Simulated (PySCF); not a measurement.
# A small calculation by hand: refractive index and permittivity of the vapour

B(H)3(HOMe) (CH₇BO), SMILES B.CO (of its parts, which are bonded in the computed structure), neutral, multiplicity 1.

The structure is a stationary point at PBE-D3(BJ)/def2-TZVP.

r2SCAN/def2-TZVPD run with PySCF gives a mean static polarisability of 40.3 bohr³ and a dipole moment of 4.67 D. Take an ideal gas at 298.15 K and 1 bar, whether or not the substance is that volatile.

Q: Work out n − 1 in the optical limit and the static ε − 1.

A: 
Polarisability volume α' = 40.3 × 0.148185 = 5.97 Å³. Number density N = p/kT = 2.43e-5 Å⁻³.
Dilute limit of Lorentz–Lorenz: n − 1 = 2π N α' = 0.00091.
Orientation term of Debye: μ²/(3kT) = 8.098 Å³ × μ²(D²) = 176.60 Å³.
ε − 1 = 4π N (α' + μ²/3kT) = 0.056. Orientation of the dipole supplies 97 % of the static response; it can't follow optical fields. Vibrational polarisation and dispersion are left out.
